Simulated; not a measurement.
Reactions of C5H7F, SMILES `CC1(C)C=C1F`.

Program: an electronic-structure code. Geometries: PBE0-D4/def2-TZVP. ΔE: electronic, gas phase. CCSD(T)/CBS adds triple-zeta CCSD(T) − MP2 to the extrapolated MP2 energy (def2 sets, frozen cores). This one scheme is used for every species. Triplets are unrestricted, without spin–orbit coupling. For Ga outer-core shells are correlated without core-valence functions, which leaves a few kJ/mol of doubt a bond. Scalar relativity is left out up to krypton. One conformer a species, not always the lowest.

```csv
reaction,MP2/CBS(def2) (eV),CCSD/CBS(def2) (eV),CCSD(T)/CBS(def2) (eV)
`CC1(C)C=C1F` + `O[CH2][GaH2]` → `CO[CH2][GaH2]` + `CC1C=C1F`,0.55,0.48,0.49
`CC1(C)C=C1F` → `FC1C=CCC1`,-2.26,-2.36,-2.32
`CC1(C)C=C1F` → `C=CC(=C)CF`,-1.42,-1.59,-1.57
`CC1(C)C=C1F` → `C=C=C(F)CC`,-0.77,-0.96,-0.94
`CC1(C)C=C1F` → `CC1C=C1F` + `[CH2]` (triplet),4.79,4.50,4.63
```

Largest T1 diagnostic: 0.012, for `CO[CH2][GaH2]`.

Wall-clock times of runs on species here: PBE0-D4/def2-TZVP vibrational analysis (5 runs), 1.9 s to 7.9 min each. They ran on 2 to 4 threads of various AMD EPYC, Arm Neoverse and Intel Xeon processors. Shared hosts; development build.
